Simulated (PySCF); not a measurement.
Atoms are numbered as in `[CH3:1][CH2:2][N:3]([SiH3:4])/[N:5]=[CH:6]\[CH:7]([CH3:8])[CH3:9]`. Hydrogens are named by the atom that carries them.

- GFN2-xTB geometry
- σ from GIAO-PBE0/pcSseg-1
- program: PySCF
- equivalent nuclei averaged, in vacuum, single conformer, non-relativistic

Q: Predict the 2D correlation tables (HSQC, COSY, HMBC).

A: 

HSQC (one-bond C–H):
```
                δH            δC
      6.25 (H(C6))    144.3 (C6)
      3.54 (H(C2))     61.4 (C2)
      2.63 (H(C7))     31.8 (C7)
1.08 (H(C8)/H(C9))  23.7 (C8/C9)
      1.07 (H(C1))     18.2 (C1)
```

COSY cross peaks (H two or three bonds apart, from the bond graph; peaks can be absent where the dihedral angle is near 90°):
```
          δH                  δH
6.25 (H(C6))        2.63 (H(C7))
3.54 (H(C2))        1.07 (H(C1))
2.63 (H(C7))  1.08 (H(C8)/H(C9))
```

HMBC (two and three bonds, from the bond graph):
```
                δH                                   δC
      6.25 (H(C6))              31.8 (C7), 23.7 (C8/C9)
     4.93 (H(Si4))                            61.4 (C2)
      3.54 (H(C2))                            18.2 (C1)
      2.63 (H(C7))             144.3 (C6), 23.7 (C8/C9)
1.08 (H(C8)/H(C9))  144.3 (C6), 31.8 (C7), 23.7 (C8/C9)
      1.07 (H(C1))                            61.4 (C2)
```

References, each an isolated molecule treated in the same way: 1H (31.72 ppm) and 13C (186.93 ppm) vs TMS.

Short H···H contacts in this conformer between protons four or more bonds apart (candidates for NOE cross peaks, intensity ∝ r⁻⁶): H(C2)···H(Si4) 2.37 Å, H(Si4)···H(C7) 2.39 Å, H(C6)···H(C9) 2.47 Å, H(Si4)···H(C8) 2.61 Å.

Shifts are as computed. Against solution values, carbons near 30 ppm lie about +3 ppm off and those near 130 ppm about +5 ppm. Of 1211 compounds with measured shifts, 218 miss one by over three times the rms of a fit or turn the order of signals round; such compounds aren't used in these exercises.

The PBE0/pcSseg-1 NMR shielding run behind this (25 atoms in its input) took 66 s of wall time on one thread of Arm Neoverse V1, with a peak memory of 1.1 GiB. The host was shared, so the time is rough.
